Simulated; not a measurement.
Correlation energies from several functionals, in hartree. Species: No+ [Rn] 5f14 7s1; N [He] 2s2 2p3; Tc+ [Kr] 4d5 5s1; Cm3+ [Rn] 5f7. All-electron calculation, non-relativistic Kohn-Sham, PBE, spin-polarised, spherical densities, point nucleus. Program: a radial shooting solver on a logarithmic mesh with Libxc functionals. Every spin shell is full or empty, so the densities are truly spherical. Functionals are evaluated on that one density, not self-consistently.

[
 {"functional": "PW92", "No+": "-10.936", "N": "-0.42616", "Tc+": "-3.8810", "Cm3+": "-10.023"},
 {"functional": "Chachiyo", "No+": "-10.826", "N": "-0.41254", "Tc+": "-3.8238", "Cm3+": "-9.9128"},
 {"functional": "P86", "No+": "-7.3738", "N": "-0.19573", "Tc+": "-2.4006", "Cm3+": "-6.6953"},
 {"functional": "PW91", "No+": "-7.0492", "N": "-0.19689", "Tc+": "-2.2954", "Cm3+": "-6.4023"},
 {"functional": "AM05", "No+": "-10.361", "N": "-0.37988", "Tc+": "-3.6064", "Cm3+": "-9.4838"},
 {"functional": "TPSS", "No+": "-6.5871", "N": "-0.18346", "Tc+": "-2.1154", "Cm3+": "-5.9726"},
 {"functional": "revTPSS", "No+": "-6.6330", "N": "-0.19172", "Tc+": "-2.1422", "Cm3+": "-6.0155"},
 {"functional": "SCAN", "No+": "-6.6614", "N": "-0.18043", "Tc+": "-2.1183", "Cm3+": "-6.0261"},
 {"functional": "B95", "No+": "-8.2478", "N": "-0.19051", "Tc+": "-2.5573", "Cm3+": "-7.4833"}
]

Timing: 4 timed runs behind this took 0.15 to 0.53 s of wall time each, on one thread (processor not recorded).
